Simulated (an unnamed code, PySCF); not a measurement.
This PySCF input computes a SVWN5/def2-TZVPD energy:

```python
from pyscf import gto, scf, dft

mol = gto.M(
    atom='''
    C     1.59719030    0.19850803    0.10445867
    C     0.46338925   -0.77883048   -0.19216156
    C    -0.87644889   -0.31779276    0.33616147
    F    -1.25734084    0.87869393   -0.28533279
    H     1.39387359    1.17385583   -0.33824818
    H     1.72301410    0.33829457    1.18087625
    H     2.54353264   -0.16490323   -0.29846995
    H     0.37565548   -0.94347248   -1.26960819
    H     0.67488599   -1.75442217    0.25804690
    H    -0.83724573   -0.12031814    1.41107334
    H    -1.66243247   -1.04858841    0.13357339
    ''',
    basis='def2-tzvpd',
    charge=0,
    spin=0,
    verbose=4,
)

mf = dft.RKS(mol, xc='svwn').density_fit(auxbasis='def2-universal-jkfit')
mf.grids.level = 3
mf.conv_tol = 1e-9
mf.max_cycle = 100
mf.max_memory = 1500
mf.kernel()
if not mf.converged:
    mf = mf.newton()
    mf.kernel(mf.make_rdm1())
mf.analyze()
```

**Question.** Write an input for the same energy in the unnamed code and say what it gives.

**Answer.** 
Unnamed-code input:
```yaml
crystal:
  periodic: [false, false, false]
  atoms:
    - {symbol: C, position_ang: [1.59719030, 0.19850803, 0.10445867]}
    - {symbol: C, position_ang: [0.46338925, -0.77883048, -0.19216156]}
    - {symbol: C, position_ang: [-0.87644889, -0.31779276, 0.33616147]}
    - {symbol: F, position_ang: [-1.25734084, 0.87869393, -0.28533279]}
    - {symbol: H, position_ang: [1.39387359, 1.17385583, -0.33824818]}
    - {symbol: H, position_ang: [1.72301410, 0.33829457, 1.18087625]}
    - {symbol: H, position_ang: [2.54353264, -0.16490323, -0.29846995]}
    - {symbol: H, position_ang: [0.37565548, -0.94347248, -1.26960819]}
    - {symbol: H, position_ang: [0.67488599, -1.75442217, 0.25804690]}
    - {symbol: H, position_ang: [-0.83724573, -0.12031814, 1.41107334]}
    - {symbol: H, position_ang: [-1.66243247, -1.04858841, 0.13357339]}
basis:
  gaussian:
    orbitals: def2-TZVPD
hamiltonian:
  xc: {name: SVWN5}
output: {forces: true}
```
It gives -216.69793 Eh, and PySCF -216.69804 Eh, a difference of 0.11 mEh, from the treatment of integrals and grids.
